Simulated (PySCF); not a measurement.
Telling isomers of C8H12F2 apart by NMR

PySCF calculation with NMR shieldings at PBE0/pcSseg-1/GIAO and structure optimised with GFN2-xTB; non-relativistic, averaged over atoms made equivalent by symmetry, fast rotation or ring inversion, a single conformation, isolated molecule.

Chemical shifts δ = σref − σ; $^{1}$H and $^{13}$C against TMS, all at this level. Splittings of carbon signals by F and P are missing where no couplings were computed. Where no couplings were computed, multiplicities follow the n + 1 count of equivalent neighbours, and m marks all less simple cases (inequivalent or close neighbours, rings, F or P nearby). Shifts are as computed. Against solution values, carbons near 30 ppm lie about +3 ppm off and those near 130 ppm about +5 ppm. Of 1211 compounds with measured shifts, 218 miss one by over three times the rms of a fit or turn the order of signals round; such compounds aren't used in these exercises.

(1) Tabulate the signals of `F[C@@H]1C[C@@H]2CCCC[C@@]21F`, `C=C1CCCC[C@@H]1C(F)F`, `C=C(CC)/C(C)=C\C(F)F`, `C=C(C)[C@@H](C)[C@H]1[C@H](F)[C@@H]1F` and their relative energies.

(2) What is the quickest way to tell C=C1CCCC[C@@H]1C(F)F from C=C(CC)/C(C)=C\C(F)F?

(3) What is the quickest way to tell F[C@@H]1C[C@@H]2CCCC[C@@]21F from C=C1CCCC[C@@H]1C(F)F?

(4) What is the quickest way to tell F[C@@H]1C[C@@H]2CCCC[C@@]21F from C=C(C)[C@@H](C)[C@H]1[C@H](F)[C@@H]1F?

Answers

(1) 
```tsv
SMILES	carbon types	δC	δH	E rel. (kcal/mol)
F[C@@H]1C[C@@H]2CCCC[C@@]21F	1×C 2×CH 5×CH2	98.0, 93.5, 32.4, 29.9, 26.6, 25.4, 23.7, 23.7	5.07 (m, 1H), 2.14 (m, 1H), 2.09 (m, 1H), 2.03 (m, 1H), 2.00 (m, 1H), 1.67 (m, 1H), 1.65 (m, 1H), 1.62 (m, 1H), 1.53 (m, 1H), 1.37 (m, 1H), 1.32 (m, 1H), 1.13 (m, 1H)	1.3
C=C1CCCC[C@@H]1C(F)F	1×C 2×CH 5×CH2	155.0, 125.0, 113.1, 51.8, 41.7, 33.6, 33.3, 29.7	6.09 (m, 1H), 5.24 (br s, 1H), 5.07 (br s, 1H), 2.34 (m, 1H), 2.24 (m, 1H), 2.12 (m, 1H), 2.05 (m, 1H), 1.89 (m, 1H), 1.87 (m, 1H), 1.41 (m, 1H), 1.28 (m, 1H), 0.96 (m, 1H)	0.0
C=C(CC)/C(C)=C\C(F)F	2×C 2×CH 2×CH2 2×CH3	158.8, 158.7, 128.9, 125.2, 119.9, 31.9, 25.4, 21.3	6.50 (m, 1H), 5.77 (m, 1H), 5.54 (m, 1H), 5.49 (m, 1H), 2.12 (q, 2H), 2.09 (s, 3H), 1.24 (t, 3H)	21.5
C=C(C)[C@@H](C)[C@H]1[C@H](F)[C@@H]1F	1×C 4×CH 1×CH2 2×CH3	158.0, 117.8, 79.8, 76.3, 46.7, 31.4, 22.0, 19.9	5.10 (m, 1H), 4.95 (m, 1H), 4.10 (m, 1H), 4.06 (m, 1H), 1.99 (s, 3H), 1.41 (m, 1H), 1.32 (m, 3H), 1.23 (m, 1H)	40.7
```

Energies are electronic energies at PBE0/pcSseg-1 on these geometries, without zero-point or thermal terms, each for the one conformer computed, which needn't be the lowest.

(2) Both give the same number of carbon signals, but DEPT or the intensities differ. The first has an allylic sp3 CH at 51.8 ppm, the second an allylic methyl carbon (CH3) at 25.4 ppm. Their most deshielded carbons lie at 155.0 and 158.8 ppm. In the proton spectra the most deshielded non-exchanging signals are 6.09 (m, 1H) and 6.50 (m, 1H).

(3) Both give the same number of carbon signals, with the same numbers of each carbon type, so the positions decide. The first has a fully substituted sp3 carbon bonded to F (C) at 98.0 ppm, the second a terminal =CH2 carbon at 113.1 ppm. Their most deshielded carbons lie at 98.0 and 155.0 ppm. In the proton spectra the most deshielded non-exchanging signals are 5.07 (m, 1H) and 6.09 (m, 1H).

(4) Both give the same number of carbon signals, but DEPT or the intensities differ. The first has an sp3 CH2 in a ring at 29.9 ppm, the second a terminal =CH2 carbon at 117.8 ppm. Their most deshielded carbons lie at 98.0 and 158.0 ppm.

Timing: 4 timed runs behind this (PBE0/pcSseg-1 NMR shielding; inputs of 22 atoms) took 46 s to 1.7 min of wall time each, on one thread of Arm Neoverse N1 (where recorded). Some hosts were shared, so the times are rough.
